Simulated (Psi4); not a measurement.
HO, charge +1, triplet, at a GFN2-xTB geometry (a state made from the parent by changing its charge; the spin is typed, not shown lowest). Base run: R2SCAN/6-31G (Psi4 1.11).

Here is a job for Psi4.
```
memory 2 GB

molecule {
1 3
O    -0.00000000   -0.00000000   -0.11663637
H     0.00000000    0.00000000    0.93309097
}

set {
  basis 6-31g
  reference uks
}

energy('r2scan')
print_variables()
```

Each row names what was changed in the base input (with any setting that the change needs).

| change | ΔE vs base (mEh) | SCF cycles | grid points | basis functions |
|---|---|---|---|---|
| base | 0.000 | 7 | 43760 | 11 |
| cholesky_tolerance = 1e-3 (with scf_type cd) | -0.118 | 7 | 43760 | 11 |
| guess = sadno | 0.000 | 9 | 43760 | 11 |
| dft_spherical_points = 194 | 0.002 | 7 | 28116 | 11 |
| dft_spherical_points = 590 | 0.001 | 7 | 85438 | 11 |
| dft_radial_scheme = becke | 0.016 | 7 | 38120 | 11 |
| scf_type = cd | -0.051 | 7 | 43760 | 11 |
| scf_type = direct | 0.005 | 9 | 43760 | 11 |
| dft_nuclear_scheme = becke | 0.000 | 7 | 43724 | 11 |
| scf_type = dfdirj+link | 0.000 | 7 | 43760 | 11 |
| diis_max_vecs = 15 | 0.000 | 7 | 43760 | 11 |
| dft_basis_tolerance = 1e-8 | 0.000 | 7 | 42736 | 11 |
| df_basis_scf = cc-pvtz-jkfit | 0.003 | 7 | 43760 | 11 |

Open shells are given as the SCF converged; they aren't shown to be the lowest states, and a large step between rows can be another state.
